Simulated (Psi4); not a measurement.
HKO, charge +2, singlet, geometry from GFN2-xTB of the parent state (such geometries of metal compounds can be far from the true shape) (a state made from the parent by changing its charge); BLYP/pcseg-1 in Psi4.

Input for Psi4:
```
memory 2 GB

molecule mol {
2 1
K    -0.515992   -0.253325   -0.435053
O     1.047786    0.444316    0.880931
H     1.421565    1.258641    1.218564
}

set {
  basis pcseg-1
  reference rks
}

energy('blyp')
print_variables()
```

What the program printed (banner, timings and long lists left out):

```
   => Loading Basis Set <=

    Name: PCSEG-1
    Role: ORBITAL
    Keyword: BASIS

         ---------------------------------------------------------
                                   SCF
               by Justin Turney, Rob Parrish, Andy Simmonett
                          and Daniel G. A. Smith
                              RKS Reference
         ---------------------------------------------------------

  ==> Geometry <==

    Molecular point group: cs
    Full point group: Cs

    Geometry (in Angstrom), charge = 2, multiplicity = 1:

       Center              X                  Y                   Z               Mass
    ------------   -----------------  -----------------  -----------------  -----------------
         K           -0.629952571446    -0.226694677061     0.000000000000    38.963706486400
         O            1.413781219705     0.471209813058     0.000000000000    15.994914619570
         H            1.916976789091     1.285842373238     0.000000000000     1.007825032230

  Running in cs symmetry.

  Rotational constants: A =     50.50043  B =      0.29054  C =      0.28887 [cm^-1]
  Rotational constants: A = 1513964.69613  B =   8710.04251  C =   8660.21910 [MHz]
  Nuclear repulsion =   45.060595565548198

  Charge       = 2
  Multiplicity = 1
  Electrons    = 26
  Nalpha       = 13
  Nbeta        = 13

  ==> Algorithm <==

  SCF Algorithm Type is DF.
  DIIS enabled.
  MOM disabled.
  Fractional occupation disabled.
  Guess Type is SAD.
  Energy threshold   = 1.00e-06
  Density threshold  = 1.00e-06
  Integral threshold = 1.00e-12

  ==> Primary Basis <==

  Basis Set: PCSEG-1
    Blend: PCSEG-1
    Number of shells: 19
    Number of basis functions: 43
    Number of Cartesian functions: 46
    Spherical Harmonics?: true
    Max angular momentum: 2

  ==> DFT Potential <==

   => LibXC <=

    Version 7.1.2
    S. Lehtola, C. Steigemann, M. J. T. Oliveira, and M. A. L. Marques,  SoftwareX 7, 1–5 (2018) (10.1016/j.softx.2017.11.002)

   => Composite Functional: BLYP <=

    BLYP GGA Exchange-Correlation Functional

    P.J. Stephens et. al., J. Phys. Chem., 98, 11623-11627, 1994
    B. Miehlich et. al., Chem. Phys. Lett., 157(3), 200-206 1989

    Deriv               =              1
    GGA                 =           TRUE
    Meta                =          FALSE

    Exchange Hybrid     =          FALSE
    MP2 Hybrid          =          FALSE

   => Exchange Functionals <=

    1.0000     XC_GGA_X_B88

[...]
    NB   [    10,    3 ]

   @DF-RKS iter  93:  -674.56511812974179    2.59724e-04   2.89342e-03 ADIIS/DIIS
   @DF-RKS iter  94:  -674.58156924757157   -1.64511e-02   2.70223e-03 ADIIS/DIIS
    Occupation by irrep:
             Ap   App
    DOCC [    11,    2 ]
    NA   [    11,    2 ]
    NB   [    11,    2 ]

   @DF-RKS iter  95:  -674.57937552405542    2.19372e-03   3.37894e-03 ADIIS/DIIS
   @DF-RKS iter  96:  -674.56455181311969    1.48237e-02   3.07832e-03 ADIIS/DIIS
   @DF-RKS iter  97:  -674.56436214052599    1.89673e-04   3.13956e-03 ADIIS/DIIS
    Occupation by irrep:
             Ap   App
    DOCC [    10,    3 ]
    NA   [    10,    3 ]
    NB   [    10,    3 ]

   @DF-RKS iter  98:  -674.56684305478552   -2.48091e-03   2.26397e-03 ADIIS/DIIS
    Occupation by irrep:
             Ap   App
    DOCC [    11,    2 ]
    NA   [    11,    2 ]
    NB   [    11,    2 ]

   @DF-RKS iter  99:  -674.58440008569551   -1.75570e-02   1.61093e-03 ADIIS/DIIS
   @DF-RKS iter 100:  -674.56461371125692    1.97864e-02   3.05796e-03 ADIIS/DIIS

PsiException: Could not converge SCF iterations in 100 iterations.

  Failed to converge.

Traceback (most recent call last):
  File "psi4", line 375, in <module>
  File "<string>", line 24, in <module>
  File "site-packages/psi4/driver/driver.py", line 533, in energy
  File "site-packages/psi4/driver/procrouting/proc.py", line 2760, in run_scf
  File "site-packages/psi4/driver/procrouting/proc.py", line 2047, in scf_helper
  File "site-packages/psi4/driver/procrouting/scf_proc/scf_iterator.py", line 93, in scf_compute_energy
  File "site-packages/psi4/driver/procrouting/scf_proc/scf_iterator.py", line 86, in scf_compute_energy
  File "site-packages/psi4/driver/procrouting/scf_proc/scf_iterator.py", line 609, in scf_iterate

psi4.driver.p4util.exceptions.SCFConvergenceError: Could not converge SCF iterations in 100 iterations.

Printing out the relevant lines from the Psithon --> Python processed input file:
    H     1.421565    1.258641    1.218564
    ""","mol")
    core.IO.set_default_namespace("mol")
    core.set_global_option("BASIS", "pcseg-1")
    core.set_global_option("REFERENCE", "rks")
--> energy('blyp')
    print_variables()

!-------------------------------------------------------!
!                                                       !
!  Could not converge SCF iterations in 100 iterations. !
!                                                       !
!-------------------------------------------------------!
```

Convergence was not reached.
